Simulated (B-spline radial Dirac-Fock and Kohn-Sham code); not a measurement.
## X-ray scattering factor of Sg⁷⁶⁺

System: Sg⁷⁶⁺, [Ar] 3d10 4s2 (predicted ground configuration).

Level of theory: Dirac-Fock orbitals of the configuration average with a finite nucleus; a radial finite-basis atomic code. f₀ is the Fourier transform of the spherical electron density, S the Waller-Hartree incoherent function, and s = sin θ/λ.

```tsv
s (Å⁻¹)	f₀	S
0	30.000	0.000
0.04	29.995	0.006
0.05	29.992	0.009
0.06	29.989	0.013
0.07	29.985	0.017
0.1	29.969	0.035
0.12	29.956	0.050
0.16	29.921	0.089
0.2	29.877	0.138
0.26	29.793	0.232
0.34	29.648	0.393
0.44	29.414	0.647
0.56	29.061	1.020
0.72	28.475	1.616
0.93	27.531	2.520
1.19	26.139	3.741
1.54	24.006	5.425
1.98	21.156	7.484
2.54	17.652	9.961
3.27	13.744	12.850
4.21	10.040	15.876
5.41	7.191	18.941
6.96	5.470	21.902
```

f₀ starts at the number of electrons, 30, and has fallen to half at s ≈ 3.04 Å⁻¹. The sum of ⟨r²⟩ over the electrons is 0.4179 bohr².

Values without a named source are computed, but for edge energies of neutral atoms, which are taken from tables.
